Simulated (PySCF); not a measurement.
Harmonic spectrum computed at PBE0 in the def2-TZVP basis family (core potentials from Rb on, PySCF, no spin–orbit coupling):

```
ω (cm⁻¹)  IR (km/mol)
     558         37.5
    1031          145
    1834          150
```

Question: Which molecule gave it? In each, all ligands are bound to the one heavy central atom.
A. HTaO (triplet)
B. HHfO (doublet)
C. HAcO (singlet)
D. HIO (singlet)
E. HZrO (doublet)

Answer: A. It has Cs symmetry with Ta–H 1.776 Å, Ta–O 1.695 Å.

Run times: 5 timed runs behind this (inputs of 3 atoms) took 12 to 48 s of wall time each (median 33 s), on 2 to 4 threads of Arm Neoverse V1 or Arm Neoverse V2 (where recorded). Some hosts were shared with other jobs.
